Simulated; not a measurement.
The gradient vanishes at this geometry of GeH2 (point group C2v).

```xyz
3

Ge     0.0016     0.0041     0.7497
H     -0.0255    -1.1397    -0.3685
H      0.0239     1.1356    -0.3811
```
Charge 0, spin multiplicity 1.

**Question.** Is this stationary point a minimum or a saddle point for B3LYP (VWN5)/def2-TZVP, unrestricted? Give the evidence from the Hessian.

**Answer.** Minimum. Vibrational wavenumbers (cm⁻¹): 935, 1893, 1901. No other multiplicity that converged ends lower. At this point <S²> = 0.00.
